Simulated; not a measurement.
Input (PBE0/def2-QZVPP):
A basis named .json is the Basis Set Exchange file of that set.

Input:
```yaml
crystal:
  periodic: [false, false, false]
  atoms:
    - {symbol: Y, position_ang: [0.09753654, -0.12750269, 0.30952963]}
    - {symbol: O, position_ang: [1.31815386, -0.07351263, -1.29181942]}
    - {symbol: F, position_ang: [-1.59435064, 0.61785622, -0.19301114]}
basis:
  gaussian:
    orbitals: def2-QZVPP.json
hamiltonian:
  xc: {name: PBE0}
total_charge: 1
magnetization: {spin_polarized: true, initial_magnetization: 1}
```

Output:

```
Functional definition: PBE0
integrals: 0.07 GiB planned
793 factors; their error is unknown
mean field: 0.93 GiB planned
mean field evaluation 1: about -5778.4416 eV, gradient 7.9e1 eV
mean field evaluation 2: about -5386.6705 eV, gradient 2.7e2 eV
mean field evaluation 4: about -5797.8380 eV, gradient 7.6e0 eV
mean field evaluation 8: about -5798.0388 eV, gradient 4.4e-2 eV
mean field evaluation 16: about -5798.0468 eV, gradient 2.8e-5 eV
mean field evaluation 32: about -5798.2364 eV, gradient 1.3e-5 eV
mean field -5798.23640605 eV, -213.0812577366 hartree, gradient 2.2e-6 eV, S^2 0.755140; 4 other end points of the search recorded, 0 dependent functions left out
reference -5798.23643374 eV, -213.0812587541 hartree; 14, 13 occupied and 181, 182 virtual orbitals, 793 factors
Total energy: -5798.23643374 eV, -213.0812587541 hartree
```

The spin state was set by rule; other spins were not relaxed.
